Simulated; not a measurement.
Calculated with an electronic-structure code (gas phase, PBE0-D4/def2-TZVP geometries, no zero-point term in ΔE). CCSD(T)/CBS adds triple-zeta CCSD(T) − MP2 to the extrapolated MP2 energy (def2 sets, frozen cores). This one scheme is used for every species. Functionals use def2-TZVPP. B3LYP here is the variant with VWN-RPA as its local correlation; programs differ in this. Each species was taken in one conformer, which may not be the lowest.

Reaction (ligand exchange at a B–F bond): `CSB(F)F` + NH₃ → `CSB(N)F` + H–F

```tsv
level	ΔE (kJ/mol)
B3LYP	41.2
CCSD(T)/def2-TZVPP	35.9
HF/def2-QZVPP	46.9
HF/CBS(def2)	47.0
```

**Question.** What does CCSD(T)/CBS give? (An estimate is asked.)

**Answer.** The calculation gave: +31.9 kJ/mol. The listed levels differ from it by 9.3, 4.0, 15.0, 15.1 kJ/mol.

Largest T1 diagnostic among the species: 0.012.

The D4 term adds −4.7 kJ/mol with B3LYP and −2.6 kJ/mol with PBE0; it sums over pairs of atoms, weighted by their polarisabilities, and B3LYP, whose exchange is more repulsive, gets the larger term. In def2-TZVPP, CCSD(T) changes the Hartree–Fock value by −10.5 kJ/mol (the triples alone add −0.8 kJ/mol) and MP2 changes it by −14.8 kJ/mol.

CCSD(T)/CBS has its own doubt, a few kJ/mol and more with outer-core shells, so smaller differences from it don't rank the levels.

Wall times of runs on species here (2 to 10 atoms): PBE0-D4/def2-TZVPP single point (4 runs), 0.15 to 3.3 s each; MP2/def2-QZVPP single point (2 runs), 22 to 26 s each. They ran on 2 to 4 threads of AMD EPYC 7R13 or Arm Neoverse V1 (where recorded). Some hosts were shared, and the program was a development build.
